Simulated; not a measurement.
Results of a calculation; reference values are marked as such.
Species: Tc. Configuration: [Kr] 4d4 5s2 5p1 (not the ground configuration).

Level of theory: Dirac Kohn-Sham, BLYP, spin-unpolarised, spherical densities, point nucleus; open shells are shared between the two j in proportion to 2j + 1 (a radial shooting solver on a logarithmic mesh with Libxc functionals).

Energy parts (hartree):
part                        energy
total                  -4286.57928
kinetic                 4453.07717
electron-nucleus      -10350.55995
Hartree                 1739.68376
exchange-correlation    -128.78026

Orbitals (lengths in bohr, moments of r in powers of bohr; r(max) is where P^2 peaks; r(90%) holds 90 % of the orbital's charge):
[
 {"orbital": "1s1/2", "occ.": "2", "eigenvalue (hartree)": "-766.8536", "<r^2>": "0.001586", "r(90%)": "0.0614", "r(max)": "0.02228", "small-component weight": "2.46e-02"},
 {"orbital": "2s1/2", "occ.": "2", "eigenvalue (hartree)": "-109.5518", "<r^2>": "0.02632", "r(90%)": "0.231", "r(max)": "0.1263", "small-component weight": "5.07e-03"},
 {"orbital": "2p1/2", "occ.": "2", "eigenvalue (hartree)": "-101.0456", "<r^2>": "0.01983", "r(90%)": "0.208", "r(max)": "0.09812", "small-component weight": "5.08e-03"},
 {"orbital": "2p3/2", "occ.": "4", "eigenvalue (hartree)": "-96.69748", "<r^2>": "0.02118", "r(90%)": "0.214", "r(max)": "0.1020", "small-component weight": "4.91e-03"},
 {"orbital": "3s1/2", "occ.": "2", "eigenvalue (hartree)": "-19.22809", "<r^2>": "0.1977", "r(90%)": "0.614", "r(max)": "0.3725", "small-component weight": "1.37e-03"},
 {"orbital": "3p1/2", "occ.": "2", "eigenvalue (hartree)": "-15.96037", "<r^2>": "0.1950", "r(90%)": "0.619", "r(max)": "0.3594", "small-component weight": "1.31e-03"},
 {"orbital": "3p3/2", "occ.": "4", "eigenvalue (hartree)": "-15.23322", "<r^2>": "0.2050", "r(90%)": "0.634", "r(max)": "0.3688", "small-component weight": "1.27e-03"},
 {"orbital": "3d3/2", "occ.": "4", "eigenvalue (hartree)": "-9.45019", "<r^2>": "0.1893", "r(90%)": "0.634", "r(max)": "0.3096", "small-component weight": "1.15e-03"},
 {"orbital": "3d5/2", "occ.": "6", "eigenvalue (hartree)": "-9.31037", "<r^2>": "0.1925", "r(90%)": "0.639", "r(max)": "0.3124", "small-component weight": "1.14e-03"},
 {"orbital": "4s1/2", "occ.": "2", "eigenvalue (hartree)": "-2.86793", "<r^2>": "1.254", "r(90%)": "1.53", "r(max)": "0.9470", "small-component weight": "3.24e-04"},
 {"orbital": "4p1/2", "occ.": "2", "eigenvalue (hartree)": "-1.90640", "<r^2>": "1.494", "r(90%)": "1.69", "r(max)": "1.002", "small-component weight": "2.76e-04"},
 {"orbital": "4p3/2", "occ.": "4", "eigenvalue (hartree)": "-1.79543", "<r^2>": "1.572", "r(90%)": "1.73", "r(max)": "1.027", "small-component weight": "2.65e-04"},
 {"orbital": "4d3/2", "occ.": "1.6", "eigenvalue (hartree)": "-0.38557", "<r^2>": "3.122", "r(90%)": "2.55", "r(max)": "1.241", "small-component weight": "1.50e-04"},
 {"orbital": "4d5/2", "occ.": "2.4", "eigenvalue (hartree)": "-0.37385", "<r^2>": "3.193", "r(90%)": "2.58", "r(max)": "1.252", "small-component weight": "1.47e-04"},
 {"orbital": "5s1/2", "occ.": "2", "eigenvalue (hartree)": "-0.24639", "<r^2>": "10.77", "r(90%)": "4.56", "r(max)": "2.595", "small-component weight": "4.34e-05"},
 {"orbital": "5p1/2", "occ.": "0.333333", "eigenvalue (hartree)": "-0.09235", "<r^2>": "19.72", "r(90%)": "6.31", "r(max)": "3.267", "small-component weight": "2.38e-05"},
 {"orbital": "5p3/2", "occ.": "0.666667", "eigenvalue (hartree)": "-0.08530", "<r^2>": "21.12", "r(90%)": "6.54", "r(max)": "3.374", "small-component weight": "2.22e-05"}
]

The highest occupied level is 5p3/2 at -2.321 eV. The density falls to 0.001 e/bohr^3 at r = 5.02 bohr.

The calculation behind this took 0.13 s of wall time on one thread (processor not recorded).
